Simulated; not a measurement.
All-electron atom: Sn2+ in [Kr] 4d10 5s1 6s1 (not the ground configuration). Calculated with a radial shooting solver on a logarithmic mesh with Libxc functionals: scalar-relativistic Kohn-Sham, r2SCAN, spin-unpolarised, spherical densities, finite nucleus; meta-GGA in the generalised Kohn-Sham scheme; Fermi nuclear charge, rms radius 4.6519 fm.

X-ray form factor f0, the Fourier transform of the density (f0(0) = 48):

sin(theta)/lambda (1/angstrom)  f0 (electrons)
0.05                                    47.097
0.1                                     45.116
0.15                                    42.867
0.2                                     40.389
0.25                                    37.696
0.3                                     34.977
0.4                                     30.036
0.5                                     26.071
0.6                                     23.055
0.8                                     19.058
1                                       16.368
1.25                                    13.488
1.5                                     10.914
2                                        7.349

Run time: the calculation behind this took 0.17 s of wall time on one thread of Arm Neoverse N1. The host was shared with other jobs, which can slow a run.
